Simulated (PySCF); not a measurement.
## NMR parameters of PPSbSb tetrahedron

PPSbSb tetrahedron, P2Sb2, point group C2v.

Cartesian coordinates in Å; atom numbers follow the order of the lines, from 1:
```xyz
4

P    -0.3923   -0.5610    1.2567
P    -0.1170    1.3894    0.2083
Sb    1.6150   -0.4003   -0.2916
Sb   -1.0224   -0.5185   -1.2038
```

GIAO calculations in PySCF 2.14 on the PBE0-D3(BJ)/def2-SVP structure: isolated species, scalar relativity only through the core potential, equivalent atoms averaged; basis pcSseg-1 (def2-TZVP on Sb).

(1) Give the isotropic shieldings (ppm) with B3LYP, PBE0.

(2) And the chemical shifts, against references computed in the same way?

(3) Which part of the shielding of P1/P2 depends on the functional?

Answers

(1) 
| atoms | environment | B3LYP | PBE0 |
| --- | --- | --- | --- |
| P1/P2 | phosphorus bonded to P, 2 Sb | 719.1 | 754.5 |
| HOMO–LUMO gap (eV) | – | 4.62 | 5.02 |

(2) 
```json
{"atoms": "P1/P2", "nucleus, reference": "³¹P, H3PO4", "B3LYP": "-421.7", "PBE0": "-444.4"}
```

(3) Diamagnetic: B3LYP 964, PBE0 963 ppm; paramagnetic: B3LYP -245, PBE0 -208 ppm. The diamagnetic part, set mainly by inner electrons, hardly moves; the paramagnetic part goes with low-lying magnetically allowed excitations and carries the spread.

Sb is described by an effective core potential, so it has no shielding of its own here; spin–orbit effects on the atoms bonded to it, which can be large, are absent, and the values of these neighbours are rough. Experimental scales use liquid or dissolved standards, which lie at an offset from isolated H3PO4.

Wall-clock times with 4 atoms in the input: B3LYP/pcSseg-1 Sb:def2-TZVP NMR shielding, 17 s; PBE0/pcSseg-1 Sb:def2-TZVP NMR shielding, 22 s. They ran on one thread of Arm Neoverse V1. Each time covers all that its run computed. The hosts were shared with other jobs.
